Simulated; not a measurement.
Reactions of C3H9BO2 (`COB(C)OC`).

Program: an electronic-structure code. Geometries: PBE0-D4/def2-TZVP. ΔE: electronic, gas phase. CCSD(T)/CBS adds triple-zeta CCSD(T) − MP2 to the extrapolated MP2 energy (def2 sets, frozen cores). Double bonds are as drawn, so ΔE can hold a change between cis and trans. Functionals use def2-TZVPP. For Br, Ga outer-core shells are correlated without core-valence functions, which leaves a few kJ/mol of doubt a bond. Scalar relativity is left out up to krypton. Each species was taken in one conformer, which may not be the lowest.

```csv
reaction,B2PLYP (kJ/mol),r2SCAN-D4 (kJ/mol),MP2/CBS(def2) (kJ/mol),CCSD/CBS(def2) (kJ/mol)
`COB(C)OC` + `CO[CH2][AlH2]` → `COB(OC)OC` + `C[CH2][AlH2]`,-157,-156,-162,-161
`COB(C)OC` + `[NH2][Ga]([NH2])[Br]` → `COB(C)Br` + `C[O][Ga]([NH2])[NH2]`,129,130,121,129
`COB(C)OC` + `N[Si](O)([AlH2])[SiH3]` → `CO[B](C)[AlH2]` + `CO[Si](N)(O)[SiH3]`,48,49,46,47
`COB(C)OC` + `N[SiH2]C=O` → `CN[SiH2]C=O` + `COB(C)O`,-13,-12,-17,-14
`COB(C)OC` + `B[SiH2]Cl` → `BB(C)OC` + `CO[SiH2]Cl`,32,35,29,34
`COB(C)OC` + `N/C=C\F` → `COB(N)OC` + `C/C=C\F`,-102,-97,-105,-105
```

Task: Give the CCSD(T)/CBS values in the same order. (An estimate is asked.)

Result: The calculation gave: -159, 125, 47, -14, 34, -103 kJ/mol.

Largest T1 diagnostic: 0.014, for `N[SiH2]C=O`.

Wall-clock times of runs on species here: PBE0-D4/def2-TZVP vibrational analysis (12 runs), 45 s to 8.5 min each. They ran on 2 to 8 threads of various AMD EPYC, Arm Neoverse and Intel Xeon processors (where recorded), plus one NVIDIA H100 GPU for one of the runs. Some shared hosts and GPUs; development build.
